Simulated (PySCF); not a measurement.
# Vertical excitation energies

C6H8NP.
Bonds: C1–C2, C2–C3 (aromatic), C3–N4 (aromatic), N4–P5 (aromatic), P5–C6 (aromatic), C6–C7, C6–C8 (aromatic), C2–C8 (aromatic). Hydrogens: H9, H10, H11 on C1; H12 on C3; H13, H14, H15 on C7; H16 on C8.

Computed with PySCF 2.14.0, density-fitted response routines, TDDFT PBE0/def2-SVPD, vertical, gas phase, core orbitals frozen in the response. Geometry: PBE0-D3(BJ)/def2-SVP; no solvent, vibrations or thermal averaging.

Problem. What does the calculation give for the low-lying excited states?

Solution. 

```
state  E (eV)  E (hartree)       f  main configurations (H = HOMO, L = LUMO)
   S1    3.76       0.1383  0.0044                               H-1→L (97%)
   S2    4.36       0.1603  0.0002                             H-1→L+1 (98%)
   S3    4.58       0.1683   0.097                    H→L (65%), H→L+1 (20%)
   S4    5.06       0.1859   0.012                               H-2→L (93%)
   S5    5.11       0.1880   0.125       H→L+1 (55%), H→L (26%), H-3→L (14%)
   S6    5.59       0.2053  0.0063                             H-2→L+1 (95%)
   S7    6.02       0.2213   0.217                  H-3→L (72%), H→L+1 (18%)
   S8    6.55       0.2406  0.0018                               H→L+2 (97%)
   S9    6.56       0.2411   0.321                             H-3→L+1 (83%)
  S10    6.69       0.2459   0.018                             H-1→L+2 (95%)
```

Triplets, Tamm–Dancoff:

```tsv
state	E (eV)	λ (nm)	main configurations (H = HOMO, L = LUMO)
T1	3.04	407.6	H→L (88%)
T2	3.18	390.0	H-1→L (94%)
T3	3.79	326.9	H→L+1 (88%), H→L (8%)
T4	3.90	317.7	H-1→L+1 (68%), H-2→L (28%)
```

The lowest singlet lies at 3.76 eV (329 nm, ultraviolet) and is very weak; its leading configuration is HOMO-1→LUMO (97%). The strongest level in the table is S9 at 6.56 eV (189 nm, f = 0.321). Löwdin shares by element: HOMO carbon 47% or more, phosphorus 27% (atoms not listed hold the other 26%); LUMO phosphorus 32%, carbon 27% or more, nitrogen 18% (atoms not listed hold the other 23%). The listed states span 2.93 eV, and the widest gap between neighbours is 0.60 eV (S1 to S2). The oscillator strengths of these states sum to 0.804; summed over the whole spectrum of an exact calculation they would give the number of electrons, 66 (Thomas–Reiche–Kuhn). Of the 10 states listed, 6 reach f = 0.01 and 1 stays under 0.0005. All these states lie below the vertical ionisation energy of 8.71 eV (ΔSCF). Only the lowest 10 singlets were computed, as vertical energies without vibronic structure.

Timing: the TDDFT PBE0/def2-SVPD run behind this (16 atoms in its input) took 4.4 min on one thread of Arm Neoverse V2, with a peak memory of 1.1 GiB. The host was shared with other jobs.
